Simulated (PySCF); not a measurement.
Compound: TcMe(H2O)O3, CH5O4Tc (singlet state).
Bonds: Tc1–C2, Tc1–O6, Tc1–O9, Tc1–O10, Tc1–O11. Hydrogens: H3, H4, H5 on C2; H7, H8 on O6.

Method: PySCF 2.14.0, PBE0-D3(BJ)/def2-SVP geometry optimisation, gas phase, def2 core potentials past Kr; density fitting, grid level 1; the optimiser is geomeTRIC in internal coordinates, started from a GFN2-xTB structure with every atom displaced at random (about 0.03 Å).

Step 0: E = -11488.1612 eV
```
atom  x, y, z in Å  |  force x, y, z in eV/Å
Tc1     0.1068    0.0698   -0.0949   -8.579   5.669   3.048
C2      0.0144    0.0332    2.0415    0.635   1.197   0.229
H3     -1.0561    0.0328    2.3865    0.906   0.173  -0.349
H4      0.6486    0.9184    2.4518   -1.295  -1.238  -0.728
H5      0.5239   -0.8811    2.3505   -0.005  -0.352   0.083
O6      0.0040    0.0773   -2.8885    3.307  -0.247   0.748
H7     -0.8661   -0.1727   -3.0904   -1.943  -0.876  -0.541
H8      0.6110   -0.6834   -3.1014   -1.257   1.075   0.162
O9      1.6663    0.1063   -0.1916    8.308  -0.454  -1.193
O10    -0.7455    1.5692   -0.1649    1.188  -1.598  -0.453
O11    -0.8327   -1.2406   -0.3153   -1.266  -3.348  -1.006
```

Step 1: E = -11489.1156 eV
```
atom  x, y, z in Å  |  force x, y, z in eV/Å
Tc1     0.0142    0.1376   -0.0429    1.256  -1.536  -0.267
C2      0.0232    0.0333    2.0378    0.309  -0.271  -0.408
H3     -1.0106    0.0492    2.3931   -0.147   0.036   0.058
H4      0.6004    0.8798    2.4183   -0.004   0.238   0.059
H5      0.5272   -0.9010    2.3303   -0.109  -0.001  -0.065
O6      0.0908    0.0609   -2.7450   -0.251   0.272   0.170
H7     -0.8203   -0.1717   -2.9590   -0.030  -0.015  -0.046
H8      0.6008   -0.6960   -3.0460    0.150  -0.148   0.044
O9      1.6906    0.1175   -0.3746   -1.940   0.016   0.431
O10    -0.7700    1.5942   -0.2234   -0.049  -0.025  -0.261
O11    -0.8719   -1.2745   -0.4053    0.816   1.433   0.285
```

Step 2: E = -11489.2170 eV
```
atom  x, y, z in Å  |  force x, y, z in eV/Å
Tc1     0.0464    0.1030   -0.0398    0.668  -0.231  -0.182
C2      0.0241    0.0337    2.0175    0.147  -0.105  -0.049
H3     -1.0172    0.0564    2.3602   -0.056   0.018   0.044
H4      0.5882    0.8939    2.3971   -0.017   0.092   0.052
H5      0.5167   -0.9005    2.3256   -0.055   0.010   0.009
O6      0.0325    0.1032   -2.6924   -0.035  -0.013   0.007
H7     -0.8572   -0.1676   -2.9529    0.010   0.032   0.044
H8      0.5861   -0.6392   -2.9629    0.051   0.012   0.021
O9      1.7044    0.0807   -0.3407   -0.729  -0.083   0.074
O10    -0.7270    1.5489   -0.3194   -0.118   0.116  -0.049
O11    -0.8228   -1.2832   -0.4092    0.135   0.151   0.029
```

Step 3: E = -11489.2280 eV
```
atom  x, y, z in Å  |  force x, y, z in eV/Å
Tc1     0.0420    0.0907   -0.0558   -0.087   0.158   0.135
C2      0.0319    0.0370    2.0103    0.039   0.011  -0.061
H3     -1.0106    0.0639    2.3580    0.014   0.012  -0.008
H4      0.5900    0.9047    2.3913   -0.032  -0.010  -0.016
H5      0.5176   -0.8963    2.3285   -0.009   0.002   0.010
O6      0.0396    0.1206   -2.6626   -0.030  -0.047  -0.040
H7     -0.8488   -0.1544   -2.9235    0.021   0.019   0.013
H8      0.6031   -0.6147   -2.9342    0.014   0.025   0.006
O9      1.6807    0.0395   -0.3724    0.084   0.005  -0.030
O10    -0.7481    1.5320   -0.3467    0.058  -0.023   0.026
O11    -0.8228   -1.2937   -0.4098   -0.072  -0.152  -0.033
```

Q: Estimate the geometry and energy of step 4. (The exact step hangs on the optimiser's Hessian estimate; all steps are aligned on step 3, rigid shifts and turns removed.)

A: E = -11489.2294 eV, largest force 0.060 eV/Å
```
atom  x, y, z in Å  |  force x, y, z in eV/Å
Tc1     0.0380    0.0871   -0.0496   -0.016   0.054  -0.021
C2      0.0331    0.0368    2.0098    0.022  -0.005   0.014
H3     -1.0092    0.0660    2.3573    0.001   0.005   0.003
H4      0.5891    0.9065    2.3869   -0.010   0.005   0.000
H5      0.5179   -0.8956    2.3315   -0.005   0.001   0.013
O6      0.0403    0.1216   -2.6680   -0.023  -0.019  -0.001
H7     -0.8471   -0.1561   -2.9277    0.014  -0.005  -0.002
H8      0.6090   -0.6099   -2.9385   -0.002   0.014   0.002
O9      1.6754    0.0402   -0.3761    0.035  -0.021   0.000
O10    -0.7434    1.5323   -0.3386   -0.003  -0.006   0.011
O11    -0.8286   -1.2996   -0.4038   -0.014  -0.025  -0.018
```

The energy changes by -0.0014 eV. The first-order estimate −F·Δx gives -0.0024 eV and the mean of the old and new forces, exact on a quadratic surface, -0.0011 eV. The step makes an angle of 70° with the force vector and moves no atom by more than 0.010 Å.

What follows is the cost of the whole optimisation. On one thread of an Arm Neoverse V1, no GPU, shared host, this took 2.6 min and 0.48 GiB of memory at its peak.
